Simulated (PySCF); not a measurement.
Several orderings of computed values.

All species are isolated and taken at one optimised geometry, non-relativistic unless stated. Electronic properties by PySCF.

Dipoles, sizes and rotational constants follow the conformer. The torsions of the flexible species, by atom-mapped SMILES:
- `[H]/[N:1]=[CH:2]\[c:3]1[cH:4][cH:5][c:6]([Br:7])[cH:8][cH:9]1`: N1–C2–C3–C4 0°
- `[N:1]#[C:2][c:3]1[cH:4][cH:5][c:6]([CH:7]=[O:8])[cH:9][cH:10]1`: C5–C6–C7–O8 1°
- `[NH2:1][c:2]1[n:3][c:4]([C:5]([F:6])([F:7])[F:8])[cH:9][s:10]1`: N3–C4–C5–F6 59°, H–N1–C2–N3 13°, H–N1–C2–N3 159°
- `[BH3-:1][P@H+:2]([CH3:3])[C:4]([F:5])=[C:6]([F:7])[F:8]`: B1–P2–C4–F5 74°
- `[CH3:1][N:2]([CH3:3])[Si@H:4]([OH:5])[As:6]([SiH3:7])[SiH3:8]`: C1–N2–Si4–O5 -54°, N2–Si4–As6–Si7 -98°, H–O5–Si4–N2 -55°
- `[NH2:1][SiH2:2][NH:3][CH2:4][C:5]([F:6])([F:7])[F:8]`: N1–Si2–N3–C4 -153°, Si2–N3–C4–C5 -86°, N3–C4–C5–F6 62°, H–N1–Si2–N3 -146°, H–N1–Si2–N3 60°

Question: Rank by electronic spatial extent ⟨r²⟩ about the centre of nuclear charge, lowest first (B3LYP/def2-SVPD at PBE0-D3(BJ)/def2-SVP geometries).
A. `[H]/N=C\C1=CC=C(Br)C=C1`
B. `[Cl][Mg][Cl]`
C. `N#Cc1ccc(C=O)cc1`
D. `n1c(csc1N)C(F)(F)F`

Answer: B (672 bohr²), C (1657 bohr²), D (1671 bohr²), A (2301 bohr²).

Question: Give the two extremes of that set in Å².

Answer: `[Cl][Mg][Cl]`: 188 Å²; `[H]/N=C\c1ccc(Br)cc1`: 644 Å².

Question: Rank by static isotropic polarisability, highest first (B3LYP/def2-SVPD at PBE0-D3(BJ)/def2-SVP geometries).
A. `[H]/N=C\c1ccc(Br)cc1`
B. `Nc1nc(C(F)(F)F)cs1`
C. `N#CC1=CC=C(C=O)C=C1`
D. `[Mg]([Cl])[Cl]`

Answer: A (116.9 au), C (105.3 au), B (83.2 au), D (49.9 au).

Question: By how much do the two ends of that ranking differ?

Answer: By 67.0 au, between `[H]/N=C\c1ccc(Br)cc1` and `[Cl][Mg][Cl]`.

Question: Rank by lowest singlet excitation, highest first (TDDFT B3LYP/def2-SVPD at PBE0-D3(BJ)/def2-SVP geometries).
A. `[Cl][Mg][Cl]`
B. `N#Cc1ccc(C=O)cc1`
C. `c1(nc(C(F)(F)F)cs1)N`
D. `[H]/N=C\c1ccc(Br)cc1`

Answer: A (5.48 eV), C (4.78 eV), D (4.39 eV), B (3.48 eV).

Question: By how much do the two ends of that ranking differ?

Answer: By 2.00 eV, between `[Cl][Mg][Cl]` and `N#Cc1ccc(C=O)cc1`.

Question: Rank by HOMO energy, lowest first (B3LYP/def2-SVPD at PBE0-D3(BJ)/def2-SVP geometries).
A. `[Cl][Mg][Cl]`
B. `N#CC1=CC=C(C=O)C=C1`
C. `[H]/N=C\c1ccc(Br)cc1`
D. `c1sc(nc1C(F)(F)F)N`

Answer: A (-8.77 eV), B (-7.88 eV), C (-7.07 eV), D (-6.54 eV).

Question: Rank by lowest triplet excitation (Tamm–Dancoff), lowest first (TDA CAM-B3LYP/def2-SVPD at PBE0-D3(BJ)/def2-SVP geometries).
A. `CN(C)[Si@H](O)[As]([SiH3])[SiH3]`
B. `[BH3-][P@H+](C)C(F)=C(F)F`
C. `N[SiH2]NCC(F)(F)F`
D. `[C]=C=C=C=C=C=[C]` [singlet]

Answer: D (1.38 eV), B (4.22 eV), A (5.30 eV), C (6.27 eV).

Question: Give the two extremes of that set in kJ/mol.

Answer: `[C]=C=C=C=C=C=[C]` [singlet state]: 133 kJ/mol; `N[SiH2]NCC(F)(F)F`: 605 kJ/mol.

Question: Rank by HOMO–LUMO gap, lowest first (B3LYP/def2-SVPD at PBE0-D3(BJ)/def2-SVP geometries).
A. `[Cl][Mg][Cl]`
B. `[H]/N=C\C1=CC=C(Br)C=C1`
C. `N#Cc1ccc(C=O)cc1`
D. `n1c(C(F)(F)F)csc1N`

Answer: C (4.83 eV), B (5.01 eV), D (5.46 eV), A (6.55 eV).

Wall times: TDDFT B3LYP/def2-SVPD (4 runs, 3 to 15 atoms), 7 s to 5.3 min each; TDDFT CAM-B3LYP/def2-SVPD (4 runs, 7 to 22 atoms), 26 s to 13 min each. They ran on one thread of various Arm Neoverse processors (where recorded). Each time covers all that its run computed. Some hosts were shared with other jobs.
